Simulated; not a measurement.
Eu3+, configuration [Xe] 4f6.

All-electron calculation, Dirac Kohn-Sham, BLYP, spin-unpolarised, spherical densities, point nucleus; open shells fill j = l - 1/2 first. Program: a radial shooting solver on a logarithmic mesh with Libxc functionals.

Energy parts (eV):
total: -295285.21
kinetic: 321146.26
electron-nucleus: -722812.18
Hartree: 112994.61
exchange-correlation: -6613.89

Orbitals (lengths in bohr, moments of r in powers of bohr; r(90%) holds 90 % of the orbital's charge):
| orbital | occ. | eigenvalue (eV) | <r> | r(90%) | small-component weight |
|---|---|---|---|---|---|
| 1s1/2 | 2 | -48358.34 | 0.02231 | 0.0403 | 5.50e-02 |
| 2s1/2 | 2 | -7963.112 | 0.09458 | 0.147 | 1.21e-02 |
| 2p1/2 | 2 | -7556.085 | 0.07906 | 0.130 | 1.22e-02 |
| 2p3/2 | 4 | -6907.823 | 0.08580 | 0.139 | 1.13e-02 |
| 3s1/2 | 2 | -1776.881 | 0.2492 | 0.366 | 3.81e-03 |
| 3p1/2 | 2 | -1601.168 | 0.2388 | 0.359 | 3.76e-03 |
| 3p3/2 | 4 | -1469.067 | 0.2517 | 0.377 | 3.52e-03 |
| 3d3/2 | 4 | -1165.023 | 0.2236 | 0.349 | 3.40e-03 |
| 3d5/2 | 6 | -1136.283 | 0.2276 | 0.355 | 3.33e-03 |
| 4s1/2 | 2 | -377.7389 | 0.5654 | 0.812 | 1.21e-03 |
| 4p1/2 | 2 | -309.8531 | 0.5783 | 0.842 | 1.13e-03 |
| 4p3/2 | 4 | -280.5629 | 0.6074 | 0.884 | 1.05e-03 |
| 4d3/2 | 4 | -168.7808 | 0.6458 | 0.971 | 8.88e-04 |
| 4d5/2 | 6 | -163.5069 | 0.6562 | 0.986 | 8.66e-04 |
| 4f5/2 | 6 | -33.0594 | 0.8750 | 1.49 | 5.08e-04 |
| 4f7/2 | 0 | -32.3830 | 0.8858 | 1.51 | 4.99e-04 |
| 5s1/2 | 2 | -72.5309 | 1.350 | 1.94 | 2.65e-04 |
| 5p1/2 | 2 | -53.6221 | 1.501 | 2.19 | 2.14e-04 |
| 5p3/2 | 4 | -49.4050 | 1.586 | 2.31 | 1.93e-04 |

The highest occupied level is 4f5/2 at -33.059 eV. The density falls to 0.001 e/bohr^3 at r = 3.30 bohr.

The run behind this needed 0.12 s (wall time) on one thread (processor not recorded).
